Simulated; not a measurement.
C2H6InN. Charge 0, multiplicity 1. In takes the def2 core potential. The bonds changed during the relaxation, so this is another structure than the one it started from.

Z-matrix (Å, degrees):
```
N
C 1 1.360
H 1 1.002 2 120.1
H 1 1.011 2 118.8 3 -159.8
C 2 1.346 1 125.9 3 171.7
H 2 1.086 1 114.3 3 -6.8
H 5 1.083 2 121.8 1 5.5
H 5 1.080 2 119.3 1 179.6
H 4 2.137 1 126.5 2 45.7
In 9 1.882 4 95.0 1 16.4
```

Problem. What are the harmonic wavenumbers in cm⁻¹ at PBE0-D4/def2-TZVP (finite differences of forces, unscaled)? (Estimate.)

Solution. The calculation gave: 46, 143, 149, 238, 330, 467, 487, 598, 735, 823, 971, 1018, 1084, 1312, 1329, 1342, 1449, 1636, 1693, 3178, 3183, 3281, 3547, 3737.

Problem. Is this a minimum?

Solution. Yes, all 24 modes are real.

Problem. Give the ideal-gas thermochemistry at 298.15 K and 1 bar (rigid rotor, harmonic oscillator; point group C1, symmetry number 1).

Solution. Zero-point energy 196.1 kJ/mol; H(298) − E = 216.5 kJ/mol; entropy 352.4 J/(mol·K), of which translation 172.1, rotation 112.5, vibration 67.8; G(298) − E = 111.4 kJ/mol. Modes under 100 cm⁻¹ are hindered rotations or soft bends, so the harmonic entropy is rough.

Problem. And at 400, 500, 600, 800 and 1000 K?

Solution. 
```
T (K)  H − E (kJ/mol)  S (J/mol/K)  G − E (kJ/mol)
  400           227.5        384.2            73.8
  500           240.0        412.1            34.0
  600           253.9        437.3           -8.5
  800           284.8        481.6          -100.5
 1000           318.9        519.6          -200.7
```

Wall-clock times of runs on this molecule (10 atoms): PBE0-D4/def2-TZVP relaxation, 12 s; PBE0-D4/def2-TZVP vibrational analysis, 50 s. They ran on 4 threads of AMD EPYC 9R45. The hosts were shared, so the times are rough. The program was a development build.
